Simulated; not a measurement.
Input file:

```yaml
crystal:
  periodic: [false, false, false]
  atoms:
    - { symbol: Al, position_ang: [-1.7975, -0.2571, 0.6313] }
    - { symbol: O, position_ang: [-0.1182, -1.226, 1.6228] }
    - { symbol: H, position_ang: [-2.6086, -1.2644, -0.186] }
    - { symbol: H, position_ang: [-2.4294, 0.8955, 1.4167] }
    - { symbol: H, position_ang: [0.2113, -0.5073, 0.6214] }
    - { symbol: O, position_ang: [0.0613, 0.2916, -0.3645] }
    - { symbol: Si, position_ang: [1.29, 0.7179, -1.3303] }
    - { symbol: H, position_ang: [0.5077, -1.1392, 2.3345] }
    - { symbol: H, position_ang: [0.7315, 1.4922, -2.4374] }
    - { symbol: H, position_ang: [2.2169, 1.5111, -0.5161] }
    - { symbol: H, position_ang: [1.9352, -0.5144, -1.7925] }
basis:
  gaussian: { orbitals: "6-31G*" }
hamiltonian:
  xc: r2scan
  dispersion: d4
relax:
  f_tol: 0.15
  max_steps: 25
  restrain:
    - { distance: [0, 5], at: 1.87, k: 30.0 }
    - { distance: [4, 1], at: 0.97, k: 30.0 }
    - { distance: [0, 1], at: 3.17, k: 30.0 }
    - { distance: [4, 5], at: 2.27, k: 30.0 }
```

Command:

```bash
$ dft run input.yaml --threads 2 --pin off --max-ram 3072MiB --backend cpu --events-out ev --progress --plain --runs-dir out
```

Hardware: 2 threads of Arm Neoverse V2, with other jobs on the host.

Task: Roughly how long does this run take, and how much memory?

Result: 30 s, with a peak of 0.15 GiB, for 10 ionic steps.
